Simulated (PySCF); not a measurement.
Structure problem from calculated spectra and properties.

Formula: C4H8O3.

| Item | Value |
| --- | --- |
| Rotational structure | rotational constants A, B, C: 8.686, 1.122, 1.013 GHz [PBE0-D3(BJ)/def2-SVP] |
| Dipole | 0.50 D [wB97X-D/def2-SVPD] |
| NMR, other nuclei | isotropic shieldings of nuclei other than C and H, by class: -101 (1 O), 121 (1 O), 316 (1 O) ppm [GIAO PBE0/pcSseg-1] |
| UV, first state | lowest singlet excitation: 6.00 eV (207 nm, f = 0.000) [TDDFT wB97X-D/def2-SVPD] |
| Valence photoelectron | vertical ionisation energy: 10.02 eV [ΔSCF wB97X-D/def2-SVPD] |
| 13C NMR | chemical shifts (computed TMS as zero) by class: 175.5 (1 C), 69.2 (1 C), 59.5 (1 C), 33.9 (1 C) ppm [GIAO PBE0/pcSseg-1] |
| 1H NMR | chemical shifts (computed TMS as zero) by class: 5.65 (1 H), 3.34 (3 H), 3.29 (2 H), 2.54 (2 H) ppm [GIAO PBE0/pcSseg-1] |

The electronic properties come from PySCF, for the isolated species, density fitting. Levels stand in brackets. Geometry: PBE0-D3(BJ)/def2-SVP, one conformer, isolated molecule. NMR values are class means; diastereotopic atoms form classes of their own.

Question: Propose a structure and show how it fits.

Answer: Numbering: `[CH3:1][O:2][CH2:3][CH2:4][C:5](=[O:6])[OH:7]`. Its formula, C4H8O3, gives 1 degree of unsaturation: 0 rings and 1 π bond in the structure found. 4 carbons fall into 4 classes; from least to most shielded: carboxylic acid carbon [C5] (175.5 ppm), sp3 carbon bound to oxygen [C3] (69.2 ppm), methoxy carbon [C1] (59.5 ppm), sp3 carbon next to a carbonyl [C4] (33.9 ppm). Hydrogen classes from least to most shielded: 1 H on an acid hydroxyl oxygen, O7 (5.65 ppm), 3 H on a methoxy carbon, C1 (3.34 ppm, a mean of values up to 0.6 ppm apart in this geometry), 2 H on an sp3 carbon bound to oxygen, C3 (3.29 ppm), 2 H on an sp3 carbon next to a carbonyl, C4 (2.54 ppm). The other shieldings belong to: -101 ppm, acid carbonyl oxygen [O6]; 121 ppm, acid hydroxyl oxygen [O7]; 316 ppm, ether oxygen [O2]. The first electron is taken from the HOMO, whose largest Löwdin shares are 0.58 on the ether oxygen, 0.11 on the sp3 carbon bound to oxygen, 0.10 on the methoxy carbon and 0.05 on a methylene hydrogen. By its constants the optimised geometry is an asymmetric top. Structure: `COCCC(=O)O` (3-methoxypropanoic acid). Computed isomers that give other values at the same levels: `CCOC(=O)OC` (rotational constant A: 7.164 GHz; this holds for the one conformer computed); `CCOCC(=O)O` (rotational constant A: 6.344 GHz; this holds for the one conformer computed). The assignments are read from this structure; whether some other isomer fits the data as well wasn't checked.

Shape of the structure used: `[CH3:1][O:2][CH2:3][CH2:4][C:5](=[O:6])[OH:7]`: C1–O2–C3–C4 180°, O2–C3–C4–C5 -179°, C3–C4–C5–O6 -4°, H–O7–C5–C4 179°.

Wall time of the runs with 15 atoms in the input: PBE0/pcSseg-1 NMR shielding, 13 s; PBE0-D3(BJ)/def2-SVP geometry optimisation (3 runs), 63 s to 2 min each; TDDFT wB97X-D/def2-SVPD, 1.7 min. They ran on one thread (processor not recorded). The times give a sense of scale, and aren't a controlled comparison.
